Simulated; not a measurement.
Values are calculated unless marked as measured or tabulated.
Cf III, configuration [Rn] 5f10 (the NIST ground configuration). Level of theory: scalar-relativistic Kohn-Sham, SOGGA, spin-polarised, spherical densities, finite nucleus; open shells are filled with parallel spins first (spin-orbit coupling, left out, can overturn this in heavy ions); Fermi nuclear charge, rms radius 5.84 fm (estimated from 0.836 A^(1/3) + 0.57 fm) (a radial shooting solver on a logarithmic mesh with Libxc functionals).

Normalised radial functions P(r) = r R(r), r in bohr:

r           6p up
0.001424   0.0049
0.001915   0.0078
0.002575   0.0123
0.003461   0.0192
0.004617   0.0295
0.006207   0.0449
0.008345   0.0669
0.01113    0.0949
0.01496    0.1285
0.02012    0.1599
0.02683    0.1731
0.03608    0.1455
0.04851    0.0545
0.06521   -0.0913
0.08698   -0.2170
0.1169    -0.2056
0.1572     0.0143
0.2097     0.2791
0.2819     0.2759
0.3791    -0.1126
0.5056    -0.4665
0.6797    -0.2943
0.9139     0.3416
1.229      0.8508
1.639      0.8824
2.203      0.5745
2.962      0.2427
3.951      0.0664
5.312      0.0095

6p up: eigenvalue -39.082 eV, 4 radial nodes at r = 0.0546, 0.155, 0.353, 0.788 bohr, <r> = 1.64 bohr, 90 % of the charge inside 2.37 bohr.

Cost: the calculation behind this took 0.35 s (wall time) on one thread (processor not recorded).
